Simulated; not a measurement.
Molecule: chloro(2-methylpropyl)silane, C4H11ClSi, net charge 0, singlet state. SMILES: CC(C)C[SiH2]Cl
Geometry from a B3LYP-D3(BJ)/def2-TZVP optimisation:
```xyz
17

C     -2.0460     0.6285    -0.4739
C     -1.3294    -0.6487    -0.0352
C     -2.3347    -1.7047     0.4266
C     -0.2901    -0.3764     1.0660
Si     1.1027     0.7992     0.6489
Cl     1.9803     0.2274    -1.1454
H     -2.7965     0.4098    -1.2354
H     -1.3550     1.3612    -0.8940
H     -2.5560     1.0976     0.3723
H     -0.7955    -1.0493    -0.9025
H     -1.8327    -2.6310     0.7130
H     -2.8996    -1.3487     1.2926
H     -3.0496    -1.9394    -0.3649
H     -0.7907     0.0262     1.9566
H      0.1699    -1.3190     1.3798
H      2.1521     0.7502     1.6894
H      0.6518     2.1959     0.4790
```

Computed values are from the program. Cores are frozen in the correlated levels unless marked. Open shells are spin-unrestricted. Spin-orbit coupling is left out. No relativistic terms. Basis-set limits of correlation are two-point, X^-3; Hartree-Fock from the larger set.

### Question
What is the total energy at CCSD(T)/CBS(cc-pV(T+d)Z,cc-pV(Q+d)Z)?

### Answer
-907.7400 Eh.

### Question
What is the T1 diagnostic at CCSD/cc-pV(Q+d)Z?

### Answer
0.009.

### Question
What is the atomisation energy De at CCSD(T)/CBS(cc-pV(T+d)Z,cc-pV(Q+d)Z)?

### Answer
6395.5 kJ/mol.

### Question
What is the dipole moment at CCSD(T)/aug-cc-pV(D+d)Z?

### Answer
1.87 D.
